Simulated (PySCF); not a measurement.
Isomers of C8H9N, one GFN2-xTB conformer each. Single-point energies are computed at PBE0/pcSseg-1 (PySCF, gas phase, no added dispersion term), electronic only.

| SMILES | GFN2-xTB relative energy (kcal/mol) |
| --- | --- |
| C=C1C[C@H](CC#N)C1=C | 43.3 |
| c1ccc(N2CC2)cc1 | 0.0 |
| [H]/N=C/c1ccccc1C | 4.6 |
| CNc1cccc2c1C2 | 38.9 |
| C=Nc1ccc(C)cc1 | 1.2 |
| [H]/N=C(/C)c1ccccc1 | 2.3 |

Conformers: `[CH2:1]=[C:2]1[CH2:3][C@H:4]([CH2:5][C:6]#[N:7])[C:8]1=[CH2:9]` with C3–C4–C5–C6 -175°; `[cH:1]1[cH:2][cH:3][c:4]([N:5]2[CH2:6][CH2:7]2)[cH:8][cH:9]1` with C3–C4–N5–C6 -54°; `[H]/[N:9]=[CH:8]/[c:7]1[c:2]([CH3:1])[cH:3][cH:4][cH:5][cH:6]1` with C6–C7–C8–N9 0°; `[CH3:1][NH:2][c:3]1[cH:4][cH:5][cH:6][c:7]2[c:8]1[CH2:9]2` with C1–N2–C3–C4 163°; `[CH2:1]=[N:2][c:3]1[cH:4][cH:5][c:6]([CH3:7])[cH:8][cH:9]1` with C1–N2–C3–C4 139°; `[H]/[N:3]=[C:2](/[CH3:1])[c:4]1[cH:5][cH:6][cH:7][cH:8][cH:9]1` with C1–C2–C4–C5 36°.

Question: What does PBE0/pcSseg-1 give for the same structures?

Answer: 
```json
{"SMILES": "[H]/N=C(/C)c1ccccc1", "PBE0/pcSseg-1 E (Eh)": "-364.52764", "PBE0/pcSseg-1 (kcal/mol)": "0.0", "GFN2-xTB (kcal/mol)": "2.3", "point group": "C1"}
{"SMILES": "[H]/N=C/c1ccccc1C", "PBE0/pcSseg-1 E (Eh)": "-364.52529", "PBE0/pcSseg-1 (kcal/mol)": "1.5", "GFN2-xTB (kcal/mol)": "4.6", "point group": "Cs"}
{"SMILES": "C=Nc1ccc(C)cc1", "PBE0/pcSseg-1 E (Eh)": "-364.51436", "PBE0/pcSseg-1 (kcal/mol)": "8.3", "GFN2-xTB (kcal/mol)": "1.2", "point group": "C1"}
{"SMILES": "c1ccc(N2CC2)cc1", "PBE0/pcSseg-1 E (Eh)": "-364.49495", "PBE0/pcSseg-1 (kcal/mol)": "20.5", "GFN2-xTB (kcal/mol)": "0.0", "point group": "Cs"}
{"SMILES": "C=C1C[C@H](CC#N)C1=C", "PBE0/pcSseg-1 E (Eh)": "-364.45064", "PBE0/pcSseg-1 (kcal/mol)": "48.3", "GFN2-xTB (kcal/mol)": "43.3", "point group": "C1"}
{"SMILES": "CNc1cccc2c1C2", "PBE0/pcSseg-1 E (Eh)": "-364.44268", "PBE0/pcSseg-1 (kcal/mol)": "53.3", "GFN2-xTB (kcal/mol)": "38.9", "point group": "C1"}
```

GFN2-xTB puts c1ccc(N2CC2)cc1 lowest instead; measured from each level's own lowest isomer, the values differ by up to 20.5 kcal/mol (c1ccc(N2CC2)cc1: 0.0 against 20.5). As drawn, the lowest has a C=N bond, which the highest lacks; the highest has a three-membered ring, which the lowest lacks. Neighbours under 2.5 kcal/mol apart ([H]/N=C(/C)c1ccccc1 and [H]/N=C/c1ccccc1C) can change places with a better method, another conformer or zero-point energy.

Question: Which frontier levels, dipoles and rotational constants go with these structures?

Answer: 
```json
{"SMILES": "[H]/N=C(/C)c1ccccc1", "HOMO (eV, PBE0/pcSseg-1)": "-7.20", "LUMO (eV)": "-1.10", "dipole (D)": "2.49", "A, B, C (MHz)": "3691, 1207, 953.6"}
{"SMILES": "[H]/N=C/c1ccccc1C", "HOMO (eV, PBE0/pcSseg-1)": "-7.01", "LUMO (eV)": "-1.36", "dipole (D)": "2.02", "A, B, C (MHz)": "2519, 1594, 982.3"}
{"SMILES": "C=Nc1ccc(C)cc1", "HOMO (eV, PBE0/pcSseg-1)": "-6.38", "LUMO (eV)": "-1.02", "dipole (D)": "1.57", "A, B, C (MHz)": "5065, 1026, 870.8"}
{"SMILES": "c1ccc(N2CC2)cc1", "HOMO (eV, PBE0/pcSseg-1)": "-6.03", "LUMO (eV)": "-0.07", "dipole (D)": "1.55", "A, B, C (MHz)": "4338, 1196, 971.3"}
{"SMILES": "C=C1C[C@H](CC#N)C1=C", "HOMO (eV, PBE0/pcSseg-1)": "-6.93", "LUMO (eV)": "-1.38", "dipole (D)": "3.94", "A, B, C (MHz)": "3683, 1063, 868.2"}
{"SMILES": "CNc1cccc2c1C2", "HOMO (eV, PBE0/pcSseg-1)": "-5.84", "LUMO (eV)": "0.13", "dipole (D)": "1.94", "A, B, C (MHz)": "2988, 1490, 1011"}
```

Time and hardware: 6 timed runs behind this (PBE0/pcSseg-1 NMR shielding; inputs of 18 atoms) took 29 to 83 s of wall time each (median 45 s), on one thread of Arm Neoverse V1 or Arm Neoverse V2 (where recorded). Some hosts were shared with other jobs.
